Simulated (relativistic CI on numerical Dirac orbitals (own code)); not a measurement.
Method of calculation: Dirac-Coulomb-Breit CI, separate exchange-only KLI orbitals for each configuration, model QED (radiative potential, 1s self-energy scaled to tabulated hydrogen-like ionisation energies), unscaled Slater integrals (own radial code, finite nucleus).

Configuration list (outside the closed core [Ne]): 3s²3p⁵, 3s²3p⁴3d, 3s3p⁶, 3s3p⁵3d, 3s3p⁴3d², 3p⁶3d, 3s²3p³3d4p, 3s²3p⁴4s, 3s²3p⁴4p, 3s3p⁴3d4s, 3p⁶4s, 3s²3p⁴4d, 3s²3p⁴4f, 3p⁶4p, 3s3p⁵4s, 3s3p⁵4p, 3p⁵3d4p, 3s3p⁵4d, 3s3p⁵4f, 3s²3p⁴5s, 3s²3p³4s4p, 3s²3p⁴5p, 3s²3p⁴5d, 3s²3p⁴5f, 3s²3p⁴5g, 3s3p⁴4s², 3s3p⁵5s, 3s²3p⁴6s, 3s²3p³3d², 3s²3p²3d³, 3s3p³3d³, 3s²3p²3d²4s, 3s²3p²3d²4p, 3s²3p²3d²4d, 3p⁵3d², 3p⁴3d³, 3p⁴3d²4s, 3p⁴3d²4p, 3p⁴3d²4d, 3s²3p³3d4s, 3s3p³3d²4s, 3s²3p²3d4s², 3s²3p²3d4s4p, 3s²3p²3d4s4d, 3p⁵3d4s, 3p⁴3d4s², 3p⁴3d4s4p, 3p⁴3d4s4d, 3s²3p³4s², 3s3p³3d4s², 3s²3p²4s²4p, 3s²3p²4s²4d, 3s²3p³4p², 3s²3p²3d4p², 3s3p³3d4p², 3s²3p²4s4p², 3s²3p²4p³, 3s²3p²4p²4d. Double excitations out of closed p, d and f shells are left out; levels of such configurations are missing from the list, as are those of other unlisted configurations, and high levels can miss mixing partners. These lack a partner that the ground configuration has and come out too high: 3s²3p⁴4f, 3s3p⁵4p, 3s3p⁵4d, 3s3p⁵4f, 3s²3p⁴5s.

At this charge energies of transitions that change n are usually good to better than 1 %, and those within a shell (Δn = 0) to a few per cent.

Outline of the computed level scheme of No LXXXVI. Lowest level of each configuration: 3s²3p⁵ ²P°3/2 at 0.00 eV; 3s²3p⁴3d ²D3/2 at 359.25 eV; 3s²3p³3d² ⁴F°3/2 at 741.23 eV; 3s²3p²3d³ ⁴F3/2 at 1148.78 eV.

Some strong electric-dipole decays among the lowest 45 levels: 3s²3p³3d² ²F°7/2 → 3s²3p⁴3d ²D5/2 (4.0e+12 s⁻¹); 3s²3p⁴3d ²D5/2 → 3s²3p⁵ ²P°3/2 (3.9e+12 s⁻¹); 3s²3p³3d² ²G°9/2 → 3s²3p⁴3d ²F7/2 (3.4e+12 s⁻¹); 3s²3p³3d² ²G°7/2 → 3s²3p⁴3d ⁴D5/2 (3.0e+12 s⁻¹); 3s²3p⁴3d ²P3/2 → 3s²3p⁵ ²P°3/2 (2.8e+12 s⁻¹); 3s²3p³3d² ²P°1/2 → 3s²3p⁴3d ²D3/2 (2.3e+12 s⁻¹); 3s²3p³3d² ⁴F°9/2 → 3s²3p⁴3d ⁴F9/2 (2.1e+12 s⁻¹); 3s²3p³3d² ²F°5/2 → 3s²3p⁴3d ²D3/2 (2.1e+12 s⁻¹).

LS names give the leading component of a level, which can be under half, so a name can repeat, a term be missing and a line seem to break the LS rules.

Run time: the calculation behind this took 12 s on one thread of Arm Neoverse V2. The host was shared with other jobs.
